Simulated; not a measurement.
System: GeF, charge 0, multiplicity 2. SMILES: [F][Ge]

Atoms: Ge1, F2. Bonds: Ge1-F2.

Optimised bond lengths (Å) and angles (degrees) at several levels: PBE/def2-TZVP with the program; PBE0/def2-TZVP with the program; MP2/def2-TZVP with the program.

```csv
coordinate,PBE/def2-TZVP,PBE0/def2-TZVP,MP2/def2-TZVP
Ge1-F2,1.781,(withheld),1.760
```

Some entries are withheld; supply them.


- Ge1-F2, PBE0/def2-TZVP: 1.756
